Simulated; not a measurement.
## Ligand exchange: C4H9F + Sn(CH3)(SH) → C4H10S + Sn(CH3)F

Species: C4H9F `CC(C)CF`, singlet; Sn(CH3)(SH), singlet; C4H10S (isobutyl mercaptan) `CC(C)CS`, singlet; Sn(CH3)F, singlet. The partners trade F for SH: C–F and Sn–SH bonds give way to C–SH and Sn–F.

Shapes, held fixed at every level: PBE0-D4/def2-TZVP. Flexible molecules stand in one conformer, not always the lowest. Programs: an electronic-structure code. Electronic energies: no zero-point or thermal term.

(1) Estimate ΔE of this reaction.

## Answers

(1) The highest level, CCSD(T)/def2-TZVPP, gives ΔE = -17.5 kJ/mol; the levels span -23.8 to -7.5. The column of differences is taken from that level and isn't an error. No measured value is set beside it here. For atoms past krypton def2 sets carry core potentials with scalar relativity. Outer-core shells of Sn are correlated in most correlated rows, in sets that cover them unevenly. Core time is wall time times threads, on shared x86 and Arm servers, and rough.

| level | kind | ΔE (kJ/mol) | less CCSD(T)/def2-TZVPP | core time (sum over the molecules) |
| --- | --- | --- | --- | --- |
| HF/def2-TZVPP | Hartree–Fock | -7.5 | +10.0 | – |
| PBE-D4/def2-TZVPP | GGA | -16.8 | +0.7 | 25 s |
| B3LYP-D4/def2-TZVPP | global hybrid | -16.9 | +0.6 | 47 s |
| wB97M-V/def2-TZVPP | range-separated hybrid | -21.2 | -3.7 | 90 s |
| wB97X-V/def2-TZVPP | range-separated hybrid | -23.8 | -6.3 | 65 s |
| CCSD/def2-TZVPP | coupled cluster or CI | -17.1 | +0.4 | – |
| CCSD(T)/def2-TZVPP | coupled cluster or CI | -17.5 | 0.0 | 23 min |

Time and hardware: 23 timed runs behind this (inputs of 6 to 15 atoms) took 1.3 s to 16 min of wall time each (median 7 s), on 2 to 4 threads of Arm Neoverse V1 (where recorded). Of these: PBE-D4/def2-TZVPP single point (4 runs), 1.3 to 3.4 s each; CCSD(T)/def2-TZVPP single point (4 runs), 19 s to 16 min each. Each time covers all that its run computed. Some hosts were shared, so the times are rough. The program was a development build.
